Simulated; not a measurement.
Trend from Hf to Rn: ionisation energy by Delta-SCF between NIST ground configurations, and size. Method: Dirac Kohn-Sham, PBE, spin-unpolarised, spherical densities, point nucleus; open shells fill j = l - 1/2 first; computed with a radial shooting solver on a logarithmic mesh with Libxc functionals.

species       configuration  IE (eV)  NIST (eV)  kind  -e(HOMO) (eV)  outermost  <r> outermost (bohr)
Hf        [Xe] 4f14 5d2 6s2    6.695      6.825  exp.  2.819 (5d3/2)      6s1/2                  3.47
Ta        [Xe] 4f14 5d3 6s2    8.371      7.550  exp.  3.738 (5d3/2)      6s1/2                  3.32
W         [Xe] 4f14 5d4 6s2    8.766      7.864  exp.  4.646 (5d3/2)      6s1/2                  3.20
Re        [Xe] 4f14 5d5 6s2    9.160      7.834  exp.  4.806 (5d5/2)      6s1/2                  3.09
Os        [Xe] 4f14 5d6 6s2    9.514      8.438  exp.  5.672 (5d5/2)      6s1/2                  2.99
Ir        [Xe] 4f14 5d7 6s2    9.838      8.967  exp.  6.295 (6s1/2)      6s1/2                  2.91
Pt        [Xe] 4f14 5d9 6s1    9.193      8.959  exp.  5.601 (5d5/2)      6s1/2                  2.94
Au       [Xe] 4f14 5d10 6s1    9.427      9.226  exp.  5.780 (6s1/2)      6s1/2                  2.87
Hg                     [Hg]   10.701     10.438  exp.  6.829 (6s1/2)      6s1/2                  2.70
Tl                 [Hg] 6p1    5.948      6.108  exp.  2.839 (6p1/2)      6p1/2                  3.47
Pb                 [Hg] 6p2    7.365      7.417  exp.  3.992 (6p1/2)      6p1/2                  3.09
Bi                 [Hg] 6p3    6.919      7.286  exp.  3.709 (6p3/2)      6p3/2                  3.26
Po                 [Hg] 6p4    8.205      8.418  exp.  4.749 (6p3/2)      6p3/2                  2.98
At                 [Hg] 6p5    9.457      9.318  exp.  5.771 (6p3/2)      6p3/2                  2.77
Rn                     [Rn]   10.692     10.749  exp.  6.788 (6p3/2)      6p3/2                  2.60

Reference values: NIST Atomic Spectra Database (exp. = measured, semi-emp. = semi-empirical, theory = theoretical value adopted there). Spin polarisation and multiplet splitting are left out, so open shells lie too high by an amount that depends on their filling.

Beside tabulated values, note that spin-unpolarised runs miss the spin-polarisation part of the exchange energy of open shells.

Cost: 30 timed runs behind this took 0.13 to 0.16 s of wall time each (median 0.14 s), on one thread (processor not recorded).
